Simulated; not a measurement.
A set of 12 reactions (ligand exchange), with CCSD(T)/CBS values in kJ/mol:

```
                                                                                                      reaction      ΔE
                                            `[NH2][V](=[O])([F])[Cl]` + HCl → `[NH2][V](=[O])([Cl])[Cl]` + H–F    -7.2
                                                               `C[O][Ge][Cl]` + CH₃SH → `C[S][Ge][Cl]` + CH₃OH    -3.1
         `F[Si]1([SiH3])[O][GeH2]1` + `[NH2][In]([OH])[SH]` → `[NH2][In]([SH])[O][SiH3]` + `F[SiH]1[O][GeH2]1`  -103.8
                                        `[AlH2][BH]O[SiH3]` + `[OH][AlH2]` → `[AlH2][O][SiH3]` + `O[BH][AlH2]`   -26.4
`[SiH3][O][Hf]([Cl])([Cl])[Cl]` + `O[SiH](Br)O[SiH3]` → `[SiH3]O[SiH](Br)O[SiH3]` + `[OH][Hf]([Cl])([Cl])[Cl]`     6.1
                                      `[NH2][Ti]([NH2])([NH2])[Cl]` + H–F → `[NH2][Ti]([NH2])([NH2])[F]` + HCl    -0.4
                                                                `CB(S)O[SiH3]` + CH₃OH → `COB(C)S` + `O[SiH3]`    -8.6
                                                               `CN[BH][GeH3]` + `CCN` → `CC[NH][GeH3]` + `BNC`    -3.5
                                                                  `S[SiH2]CCl` + H₂Te → `ClC[SiH2][TeH]` + H₂S    -6.7
                                   `C[SiH2]O[SiH2]F` + `[SiH3]N[SiH3]` → `F[SiH2]N([SiH3])[SiH3]` + `C[SiH2]O`    52.7
                                                             `C#CO[SiH3]` + `BNC=C` → `BN([SiH3])C=C` + `C#CO`    57.2
                                                                `[Cu][c]1ccccc1` + HI → `[Cu][I]` + `c1ccccc1`  -202.2
```

Calculated with an electronic-structure code (gas phase, PBE0-D4/def2-TZVP geometries, no zero-point term in ΔE). CCSD(T)/CBS adds triple-zeta CCSD(T) − MP2 to the extrapolated MP2 energy (def2 sets, frozen cores). This one scheme is used for every species. Functionals use def2-TZVPP. B3LYP here is the variant with VWN-RPA as its local correlation; programs differ in this. Elements past krypton have def2 core potentials. For Br, Ge, Hf, I, In, Te, Ti, V outer-core shells are correlated without core-valence functions, which leaves a few kJ/mol of doubt a bond. Scalar relativity is left out up to krypton. Each species was taken in one conformer, which may not be the lowest.

Task: Give the mean, mean absolute and largest difference (level minus CCSD(T)/CBS, kJ/mol) for: PBE0-D4, B3LYP-D4, ωB97X-V, r2SCAN, PBE0, B3LYP, HF/def2-TZVPP, SCS-MP2/def2-TZVPP, HF/def2-QZVPP, MP2/def2-QZVPP, SCS-MP2/def2-QZVPP, HF/CBS(def2), MP2/CBS(def2), CCSD/CBS(def2). (An estimate is asked.)

Result: Computed: 
```
             level  mean  mean absolute  largest
           PBE0-D4   2.0            5.4     19.4
          B3LYP-D4   3.1            5.7     17.4
           ωB97X-V   1.6            5.5     20.1
            r2SCAN   3.9            7.0     23.1
              PBE0   2.7            5.8     18.9
             B3LYP   4.5            8.0     18.7
     HF/def2-TZVPP  -4.4           19.7    -74.7
SCS-MP2/def2-TZVPP  -0.5            6.8     14.8
     HF/def2-QZVPP  -4.5           20.4    -75.5
    MP2/def2-QZVPP  -2.1            6.2    -28.3
SCS-MP2/def2-QZVPP  -1.5            5.3    -15.3
      HF/CBS(def2)  -4.5           20.5    -75.6
     MP2/CBS(def2)  -2.8            5.9    -30.5
    CCSD/CBS(def2)  -1.0            3.8    -15.8
```

The largest T1 diagnostic in the set is 0.032, for `[NH2][V](=[O])([Cl])[Cl]` (customary mark 0.02).

CCSD(T)/CBS is a level of theory with its own doubt, and the functionals carry their triple-zeta basis error, so these figures describe this set and don't rank the functionals.

Wall-clock times of runs on species here (2 to 13 atoms): PBE0-D4/def2-TZVPP single point (45 runs), 0.15 to 21 s each on 2 to 4 threads, plus one NVIDIA H100 GPU for 4 of the runs; B3LYP-D4/def2-TZVPP single point (45 runs), 0.25 to 25 s each on 2 to 4 threads, plus one NVIDIA H100 GPU for 4 of the runs; CCSD(T)/def2-QZVPP single point (11 runs), 0.75 to 87 s each on 2 to 4 threads, plus one NVIDIA H100 GPU for 2 of the runs; MP2/def2-QZVPP single point (32 runs), 3.4 to 64 s each on 2 to 4 threads, plus one NVIDIA H100 GPU for 6 of the runs; CCSD(T)/def2-TZVPP single point (43 runs), 0.25 s to 13 min each on 2 to 4 threads, plus one NVIDIA H100 GPU for 7 of the runs; PBE0-D4/def2-TZVP vibrational analysis (38 runs), 1.2 s to 4.7 min each on 2 to 4 threads, plus one NVIDIA H100 GPU for 4 of the runs. They ran on various AMD EPYC, Arm Neoverse and Intel Xeon processors (where recorded). Some hosts and some GPUs were shared, so the times are rough. The program was a development build.
